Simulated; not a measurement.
Reactions of CH₃LiS, SMILES `[Li][S]C`.

Isolated molecules relaxed with PBE0-D4/def2-TZVP; ΔE leaves out vibrations. CBS: MP2 limit from def2 TZ/QZ plus the TZ coupled-cluster correction, frozen cores. This one scheme is used for every species. Triplets are unrestricted, without spin–orbit coupling. def2 core potentials past Kr. For Ge, I, Li outer-core shells are correlated without core-valence functions, which leaves a few kJ/mol of doubt a bond. Scalar relativity is left out up to krypton. Each species was taken in one conformer, which may not be the lowest.

(1) Order these by ΔE at CCSD(T)/CBS, lowest first. (Best estimate.)
A. `[Li][S]C` + `O=C/C=C\O` → `[Li-]1[O]C=CC=[O+]1` + CH₃SH
B. `[Li][S]C` + H₂O → `[Li][OH]` + CH₃SH
C. `[Li][S]C` + `[GeH3][c]1ccccc1` → `[Li][c]1ccccc1` + `C[S][GeH3]`
D. `[Li][S]C` + H₂ → `[LiH]` + CH₃SH
E. `[Li][S]C` → `[CH2]` (triplet) + `[Li][SH]`
F. `[Li][S]C` + HI → `[Li][I]` + CH₃SH

Largest T1 diagnostic: 0.018, for `O=C/C=C\O`.

## Answers

(1) A (-154.8 kJ/mol), F (-125.1 kJ/mol), B (+0.8 kJ/mol), C (+101.5 kJ/mol), D (+129.5 kJ/mol), E (+395.7 kJ/mol).

Wall times of runs on species here: PBE0-D4/def2-TZVP vibrational analysis (15 runs), 0.15 s to 3.9 min each. They ran on 2 to 4 threads of AMD EPYC 7R13 or Intel Xeon 6975P-C (where recorded), plus one NVIDIA H100 GPU for one of the runs. Some shared hosts and GPUs; development build.
